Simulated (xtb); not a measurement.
C₄H₇FOSi (SMILES F[C@H]1C=C[SiH2]OC1), singlet, at a GFN2-xTB geometry; GFN2-xTB (xtb).

Input for xtb:
```
$ xtb mol.xyz --gfn 2 --json

# file mol.xyz
14

F     -1.00354142     0.00100263     1.62950894
C     -1.37109201     0.14645723     0.29411066
C     -0.73841117     1.39040680    -0.25832650
C      0.57416672     1.45491467    -0.44343483
Si     1.53568041    -0.14497187    -0.18404797
O      0.43074764    -1.27250671    -0.59727436
C     -0.94305773    -1.13105788    -0.43766915
H     -2.46586536     0.21025816     0.29697588
H     -1.40591909     2.22048501    -0.45152477
H      1.01436734     2.36848077    -0.81282138
H      2.57119923    -0.36096550    -1.18321599
H      1.96797939    -0.27353041     1.20627748
H     -1.31210798    -1.99107561     0.13468197
H     -1.41292255    -1.13734113    -1.42916808
```

It wrote (shortened):

```
   ID    Z sym.   atoms
    1    9 F      1
    2    6 C      2-4, 7
    3   14 Si     5
    4    8 O      6
    5    1 H      8-14

           -------------------------------------------------
          |                Calculation Setup                |
           -------------------------------------------------

           -------------------------------------------------
          |                 G F N 2 - x T B                 |
           -------------------------------------------------

          ...................................................
          :                      SETUP                      :
          :.................................................:
          :  # basis functions                  41          :
          :  # atomic orbitals                  40          :
          :  # shells                           22          :
          :  # electrons                        40          :
          :  max. iterations                   250          :
          :  Hamiltonian                  GFN2-xTB          :
          :  restarted?                      false          :
          :  GBSA solvation                  false          :
          :  PC potential                    false          :
          :  electronic temp.          300.0000000     K    :
          :  accuracy                    1.0000000          :
          :  -> integral cutoff          0.2500000E+02      :
          :  -> integral neglect         0.1000000E-07      :
          :  -> SCF convergence          0.1000000E-05 Eh   :
          :  -> wf. convergence          0.1000000E-03 e    :
          :  Broyden damping             0.4000000          :
          :  net charge                          0          :
          :  unpaired electrons                  0          :
          ...................................................

 iter      E             dE          RMSdq      gap      omega  full diag
   1    -22.8172123 -0.228172E+02  0.717E+00    4.43       0.0  T
   2    -22.8948691 -0.776567E-01  0.413E+00    4.21       1.0  T
   3    -22.8839065  0.109626E-01  0.256E+00    4.19       1.0  T
   4    -22.8981678 -0.142613E-01  0.110E+00    4.10       1.0  T
   5    -22.9012496 -0.308177E-02  0.541E-01    4.22       1.0  T
   6    -22.9026946 -0.144502E-02  0.217E-01    4.16       1.0  T
   7    -22.9028421 -0.147502E-03  0.686E-02    4.17       1.0  T
   8    -22.9028453 -0.325094E-05  0.309E-02    4.17       1.0  T
   9    -22.9028473 -0.202114E-05  0.728E-03    4.17       3.7  T
  10    -22.9028475 -0.136238E-06  0.252E-03    4.17      10.6  T
  11    -22.9028475 -0.666795E-08  0.101E-03    4.17      26.4  T
  12    -22.9028475 -0.169236E-08  0.247E-04    4.17     108.3  T
  13    -22.9028475 -0.816236E-10  0.156E-04    4.17     170.8  T

   *** convergence criteria satisfied after 13 iterations ***

         :::::::::::::::::::::::::::::::::::::::::::::::::::::
         ::                     SUMMARY                     ::
         :::::::::::::::::::::::::::::::::::::::::::::::::::::
         :: total energy             -22.678940427692 Eh    ::
         :: gradient norm              0.000045085446 Eh/a0 ::
         :: HOMO-LUMO gap              4.171778911793 eV    ::
         ::.................................................::
         :: SCC energy               -22.902827948961 Eh    ::
         :: -> isotropic ES            0.046973641216 Eh    ::
         :: -> anisotropic ES          0.002740577980 Eh    ::
         :: -> anisotropic XC         -0.000979211118 Eh    ::
         :: -> dispersion             -0.010237179252 Eh    ::
         :: repulsion energy           0.223887521269 Eh    ::
         :: add. restraining           0.000000000000 Eh    ::
         :: total charge               0.000000000000 e     ::
         :::::::::::::::::::::::::::::::::::::::::::::::::::::

           -------------------------------------------------
          |                Property Printout                |
           -------------------------------------------------

    * Orbital Energies and Occupations

         #    Occupation            Energy/Eh            Energy/eV
      -------------------------------------------------------------
         1        2.0000           -0.8050800             -21.9073
       ...           ...                  ...                  ...
         8        2.0000           -0.5616948             -15.2845
         9        2.0000           -0.5401595             -14.6985
        10        2.0000           -0.5394732             -14.6798
        11        2.0000           -0.5258065             -14.3079
        12        2.0000           -0.5057880             -13.7632
        13        2.0000           -0.4909133             -13.3584
        14        2.0000           -0.4819337             -13.1141
        15        2.0000           -0.4532206             -12.3328
        16        2.0000           -0.4510089             -12.2726
        17        2.0000           -0.4421441             -12.0314
        18        2.0000           -0.4244747             -11.5505
        19        2.0000           -0.4153485             -11.3022
        20        2.0000           -0.3974400             -10.8149 (HOMO)
        21                         -0.2441299              -6.6431 (LUMO)
        22                         -0.1790334              -4.8717
        23                         -0.1630168              -4.4359
        24                         -0.1032316              -2.8091
        25                         -0.0267551              -0.7280
        26                         -0.0020978              -0.0571
        27                          0.0304638               0.8290
        28                          0.0790640               2.1514
        29                          0.0938442               2.5536
        30                          0.1146674               3.1203
        31                          0.1453151               3.9542
       ...                                ...                  ...
        40                          0.7612843              20.7156
      -------------------------------------------------------------
                  HL-Gap            0.1533101 Eh            4.1718 eV
             Fermi-level           -0.3207849 Eh           -8.7290 eV

     #   Z          covCN         q      C6AA      α(0)
     1   9 F        0.785    -0.259    11.864     4.069
     2   6 C        3.669     0.126    18.753     6.208
     3   6 C        2.936    -0.046    29.135     8.852
     4   6 C        2.791    -0.130    31.307     9.165
     5  14 Si       3.626     0.526    97.118    18.909
     6   8 O        1.621    -0.359    20.093     6.050
     7   6 C        3.762     0.082    19.251     6.254
     8   1 H        0.924     0.041     2.436     2.441
     9   1 H        0.925     0.033     2.539     2.492
    10   1 H        0.926     0.035     2.511     2.478
    11   1 H        0.920    -0.080     4.923     3.470
    12   1 H        0.919    -0.058     4.296     3.242
    13   1 H        0.924     0.052     2.299     2.371
    14   1 H        0.924     0.036     2.502     2.474

 Mol. C6AA /au·bohr⁶  :       2417.356082
 Mol. C8AA /au·bohr⁸  :      69228.691518
 Mol. α(0) /au        :         78.475167

Wiberg/Mayer (AO) data.
largest (>0.10) Wiberg bond orders for each atom

 ---------------------------------------------------------------------------
     #   Z sym  total        # sym  WBO       # sym  WBO       # sym  WBO
 ---------------------------------------------------------------------------
     1   9 F    1.001 --     2 C    0.913
     2   6 C    3.903 --     3 C    1.009     7 C    0.980     8 H    0.965
                             1 F    0.913
     3   6 C    3.986 --     4 C    1.963     2 C    1.009     9 H    0.964
     4   6 C    3.961 --     3 C    1.963    10 H    0.978     5 Si   0.878
     5  14 Si   3.802 --     6 O    1.118    12 H    0.883    11 H    0.880
                             4 C    0.878
     6   8 O    2.270 --     5 Si   1.118     7 C    1.010
     7   6 C    3.957 --     6 O    1.010     2 C    0.980    14 H    0.967
                            13 H    0.963
     8   1 H    0.998 --     2 C    0.965
     9   1 H    0.999 --     3 C    0.964
    10   1 H    0.999 --     4 C    0.978
    11   1 H    0.994 --     5 Si   0.880
    12   1 H    0.997 --     5 Si   0.883
    13   1 H    0.997 --     7 C    0.963
    14   1 H    0.999 --     7 C    0.967
 ---------------------------------------------------------------------------

Topologies differ in total number of bonds
Writing topology from bond orders to xtbtopo.mol

molecular dipole:
                 x           y           z       tot (Debye)
 q only:        0.132       0.227      -0.539
   full:       -0.404       0.294      -0.634       2.052
molecular quadrupole (traceless):
                xx          xy          yy          xz          yz          zz
 q only:        5.249       1.816      -0.847       2.717      -0.975      -4.402
  q+dip:        3.951       1.370       0.753       2.550      -1.962      -4.705
   full:        4.919       1.690       0.554       2.869      -1.673      -5.474

           -------------------------------------------------
          | TOTAL ENERGY              -22.678940427692 Eh   |
          | GRADIENT NORM               0.000045085446 Eh/α |
          | HOMO-LUMO GAP               4.171778911793 eV   |
           -------------------------------------------------

normal termination of xtb
```
